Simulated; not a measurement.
Values are calculated unless marked as measured or tabulated.
Sc4+, configuration [Ne] 3s2 3p4.75 4f0.25 (fractional occupations, a model configuration).

Code: a radial shooting solver on a logarithmic mesh with Libxc functionals. Model: scalar-relativistic Kohn-Sham, PBE, spin-polarised, spherical densities, finite nucleus; open shells are filled with parallel spins first; Fermi nuclear charge, rms radius 3.5459 fm.

Energy parts (eV):
part                      energy
total                 -20656.211
kinetic                20816.892
electron-nucleus      -48105.214
Hartree                 7644.819
exchange-correlation   -1012.709

Orbitals (lengths in bohr, moments of r in powers of bohr):
| orbital | occ. | eigenvalue (eV) | <r^2> |
|---|---|---|---|
| 1s up | 1 | -4458.709 | 0.007176 |
| 1s down | 1 | -4458.255 | 0.007175 |
| 2s up | 1 | -534.7274 | 0.1393 |
| 2s down | 1 | -534.3566 | 0.1392 |
| 2p up | 3 | -448.9062 | 0.1165 |
| 2p down | 3 | -448.3581 | 0.1165 |
| 3s up | 1 | -109.4929 | 1.203 |
| 3s down | 1 | -107.4003 | 1.210 |
| 3p up | 3 | -87.0869 | 1.352 |
| 3p down | 1.75 | -85.0654 | 1.364 |
| 3d up | 0 | -53.4159 | 1.708 |
| 3d down | 0 | -51.6449 | 1.735 |
| 4s up | 0 | -37.7438 | 6.805 |
| 4s down | 0 | -36.4981 | 6.727 |
| 4f up | 0.25 | -17.3644 | 14.63 |

The highest occupied level is 4f up at -17.364 eV. The configuration is held as typed, so some empty levels lie below it. Spin moment in Bohr magnetons: 1.5. The density falls to 0.001 e/bohr^3 at r = 2.87 bohr. Summed over all electrons, <r^2> = 13.50 bohr^2, which gives a Langevin (diamagnetic) susceptibility term of -10.7 x 10^-6 cm^3/mol. The spin density at the nucleus is -0.1283 e/bohr^3 (1s -0.4269, 2s 0.1435, 3s 0.1551). The electron density at the nucleus is 7303 e/bohr^3 (large components only).

Cost: the calculation behind this took 0.19 s on one thread (processor not recorded).
